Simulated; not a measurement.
Ideal-gas functions of `BrC1=COC1` at 500 K and 1 bar, from a frequency run at PBE0-D4/def2-TZVP.

Molar mass 134.96 g/mol, point group Cs (symmetry number 1), electronic degeneracy 1, moments of inertia 34.32, 313.579, 344.615 u Å². Harmonic wavenumbers (cm⁻¹, unscaled): 231, 262, 403, 425, 866, 916, 971, 1006, 1034, 1119, 1183, 1235, 1314, 1475, 1672, 3092, 3158, 3261.

Use S(trans) = R[1.5 ln M + 2.5 ln T − 1.1517]; rotational temperatures θ = 24.2544 K / I; S(rot) = R[ln(√π/σ · √(T³/θAθBθC)) + 1.5]; for each mode x = 1.438777 ν̃/T, S = R[x/(eˣ − 1) − ln(1 − e⁻ˣ)] and H = RT x/(eˣ − 1); 1 cm⁻¹ = 0.0119627 kJ/mol; R = 8.31446 J/(mol·K).

Task: By hand: the entropy, in J/(mol·K).

Result: Translation 180.8. Rotation: θ = 0.7067, 0.0773, 0.0704 K, giving 117.9. Vibration, mode by mode: 11.86, 10.86, 7.53, 7.14, 2.59, 2.31, 2.04, 1.88, 1.77, 1.45, 1.25, 1.11, 0.93, 0.63, 0.40, 0.01, 0.01, 0.01, in all 53.8. Electronic 0.0. Sum 352.5 J/(mol·K).

Task: By hand: H − E and G − E in kJ/mol, counted from the electronic energy.

Result: Zero-point energy ½ × 23623 × 0.0119627 = 141.3; thermal vibration 16.2; translation, rotation and pV give 4 RT = 16.6. H − E = 174.1 kJ/mol, and G − E = 174.1 − 500 × 352.5/1000 = -2.1 kJ/mol.

Vibration gives 15 % of the entropy.

Wall-clock times of runs on this molecule (8 atoms): PBE0-D4/def2-TZVP relaxation, 18 s; PBE0-D4/def2-TZVP vibrational analysis, 1.9 min. They ran on 4 threads of Arm Neoverse V2 (where recorded). Some hosts were shared, and the program was a development build.
